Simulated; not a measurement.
Values are calculated unless marked as measured or tabulated.
All-electron atom: Pa+ in [Rn] 5f1 6d1 7s2 (not the ground configuration).

Code: a radial shooting solver on a logarithmic mesh with Libxc functionals. Model: scalar-relativistic Kohn-Sham, LDA (Slater exchange, Perdew-Wang correlation), spin-polarised, spherical densities, point nucleus; open shells are filled with parallel spins first (spin-orbit coupling, left out, can overturn this in heavy ions).

Energy parts (hartree):
total: -27191.9971
kinetic: 31867.2143
electron-nucleus: -68717.0985
Hartree: 10106.5698
exchange-correlation: -448.6827

Orbitals (lengths in bohr, moments of r in powers of bohr):
orbital  occ.  eigenvalue (hartree)      <r^2>
1s down     1             -4152.016  0.0002697
1s up       1             -4152.016  0.0002697
2s up       1             -773.4707   0.004038
2s down     1             -773.4699   0.004038
2p up       3             -644.9002   0.003593
2p down     3             -644.8996   0.003593
3s up       1             -194.8553    0.02587
3s down     1             -194.8519    0.02587
3p up       3             -159.0870    0.02765
3p down     3             -159.0836    0.02765
3d up       5             -127.5843    0.02300
3d down     5             -127.5813    0.02300
4s up       1             -49.57901     0.1199
4s down     1             -49.57613     0.1199
4p up       3             -37.89343     0.1398
4p down     3             -37.89074     0.1398
4d up       5             -25.98206     0.1528
4d down     5             -25.97910     0.1528
4f up       7             -13.28347     0.1539
4f down     7             -13.27952     0.1539
5s up       1             -11.28253     0.5186
5s down     1             -11.26983     0.5182
5p up       3              -7.68391     0.6605
5p down     3              -7.66789     0.6598
5d up       5              -3.86443     0.9279
5d down     5              -3.84447     0.9261
6s up       1              -2.07744      2.469
6s down     1              -2.04975      2.466
6p up       3              -1.18757      3.692
6p down     3              -1.15903      3.696
5f up       1              -0.48310      2.583
5f down     0              -0.45689      2.588
7s up       1              -0.39375      14.41
7s down     1              -0.37722      14.90
6d up       1              -0.37311      8.756
6d down     0              -0.34917      9.090

The highest occupied level is 6d up at -10.153 eV. The configuration is held as typed, so some empty levels lie below it. The density falls to 0.001 e/bohr^3 at r = 5.03 bohr. Summed over all electrons, <r^2> = 87.26 bohr^2, which gives a Langevin (diamagnetic) susceptibility term of -69.1 x 10^-6 cm^3/mol.

The calculation behind this needed 0.56 s of wall time on one thread (processor not recorded).
